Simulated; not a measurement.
BClH4S2Si. Total charge 0; spin multiplicity 1. The bonds changed during the relaxation, so this is another structure than the one it started from.

Z-matrix (Å, degrees):
```
Si
B 1 2.011
H 1 1.488 2 110.6
H 1 1.495 2 109.2 3 -118.8
H 1 1.489 2 112.7 3 121.4
Cl 2 1.790 1 119.7 3 -74.3
S 2 1.885 1 117.2 3 81.3
S 2 2.036 1 111.7 3 151.1
H 8 1.354 2 98.7 1 -13.8
```

(1) List the harmonic frequencies (cm⁻¹, unscaled) at PBE0-D4/def2-TZVP. (An estimate is asked.)

(2) Is this a minimum?

(3) Give the ideal-gas thermochemistry at 298.15 K and 1 bar (rigid rotor, harmonic oscillator; point group C1, symmetry number 1).

Answers

(1) The calculation gave: 109, 132, 151, 193, 221, 331, 390, 539, 563, 586, 593, 813, 860, 880, 924, 934, 945, 2180, 2213, 2219, 2610.

(2) Yes, all 21 modes are real.

(3) Zero-point energy 110.0 kJ/mol; H(298) − E = 132.7 kJ/mol; entropy 367.2 J/(mol·K), of which translation 170.7, rotation 120.5, vibration 76.1; G(298) − E = 23.2 kJ/mol.

Wall times of runs on this molecule (9 atoms): PBE0-D4/def2-TZVP relaxation, 35 s; PBE0-D4/def2-TZVP vibrational analysis, 2.6 min. They ran on 4 threads of Arm Neoverse V2. The hosts were shared, and the program was a development build.
